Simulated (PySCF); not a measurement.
Match the calculated data to a structure.

All candidates are C5H9NO.

| technique | computed result |
| --- | --- |
| NMR, other nuclei | isotropic shieldings of nuclei other than C and H, by class: 193 (1 N), 189 (1 O) ppm [GIAO B97-2/pcSseg-2] |
| 1H NMR | chemical shifts (computed TMS as zero) by class: 1.29 (9 H) ppm [GIAO B97-2/pcSseg-2] |
| Dipole | 3.13 D [B97-2/pcSseg-2] |
| 13C NMR | chemical shifts (computed TMS as zero) by class: 128.7 (1 C), 58.5 (1 C), 34.2 (3 C) ppm [GIAO B97-2/pcSseg-2] |
| Rotational structure | rotational constants A, B, C: 4.610, 1.630, 1.627 GHz [PBE0-D3(BJ)/def2-TZVP] |

The electronic properties come from PySCF, for the isolated species, density fitting. Levels stand in brackets. Geometry: PBE0-D3(BJ)/def2-TZVP; no solvent, vibrations or thermal averaging. NMR values are class means; diastereotopic atoms form classes of their own.

Problem. Which candidate is it?
A. `C=CC(=O)N(C)C`
B. `CC(C)(C)N=C=O`
C. `O=CN1CCCC1`
D. `CN(C)/C=C/C=O`

Solution. B. It is `CC(C)(C)N=C=O`. Numbering: `[CH3:1][C:2]([CH3:3])([CH3:4])[N:5]=[C:6]=[O:7]`. Its formula, C5H9NO, gives 2 degrees of unsaturation: 0 rings and 2 π bonds in the structure found. 5 carbons fall into 3 classes; from least to most shielded: isocyanate carbon [C6] (128.7 ppm), sp3 carbon bound to nitrogen [C2] (58.5 ppm), methyl carbon [C1/C3/C4] (34.2 ppm, 3 C, up to 2.6 ppm apart in this geometry). All hydrogens form one class (1.29 ppm): methyl hydrogen. The other shieldings belong to: 193 ppm, isocyanate nitrogen [N5]; 189 ppm, oxygen bonded to C [O7]. By its constants the optimised geometry is a nearly prolate symmetric top.

The others, at the same levels:
- `C=CC(=O)N(C)C` fails: it has 5 carbon classes against 3; its computed 13C shifts are 168.6 (1 C), 139.4 (1 C), 133.3 (1 C), 37.6 (1 C), 35.4 (1 C) ppm, 1H shifts are 7.04 (1 H), 6.95 (1 H), 5.98 (1 H), 3.09 (3 H), 3.04 (3 H) ppm and rotational constant A is 4.831 GHz (against 4.610 GHz).
- `O=CN1CCCC1` fails: its computed 13C shifts are 163.6 (1 C), 48.2 (2 C), 29.4 (2 C) ppm, 1H shifts are 8.56 (1 H), 3.42 (4 H), 1.85 (4 H) ppm and rotational constant A is 6.210 GHz (against 4.610 GHz).
- `CN(C)/C=C/C=O` fails: it has 4 carbon classes against 3; its computed 13C shifts are 189.6 (1 C), 155.5 (1 C), 102.0 (1 C), 42.3 (2 C) ppm, 1H shifts are 9.65 (1 H), 7.82 (1 H), 5.05 (1 H), 2.84 (6 H) ppm and rotational constant A is 6.374 GHz (against 4.610 GHz).

Each candidate is one conformer, not necessarily the lowest. The conformers computed, where there is a choice (atom-mapped SMILES and torsion angles):
- `[CH3:1][C:2]([CH3:3])([CH3:4])[N:5]=[C:6]=[O:7]`: C1–C2–N5–C6 -58°
- `[CH2:1]=[CH:2][C:3](=[O:4])[N:5]([CH3:6])[CH3:7]`: C1–C2–C3–O4 8°, C2–C3–N5–C6 3°
- `[CH3:1][N:2]([CH3:3])/[CH:4]=[CH:5]/[CH:6]=[O:7]`: C1–N2–C4–C5 -2°, C4–C5–C6–O7 1°

The conformers of `O=CN1CCCC1` aren't listed.

Wall time of the runs with 16 atoms in the input: B97-2/pcSseg-2 NMR shielding (4 runs), 47 to 99 s each; PBE0-D3(BJ)/def2-TZVP geometry optimisation (4 runs), 3.2 to 8.3 min each. They ran on one thread of various AMD EPYC, Arm Neoverse and Intel Xeon processors. Each time covers all that its run computed. The hosts were shared with other jobs, which can slow a run.
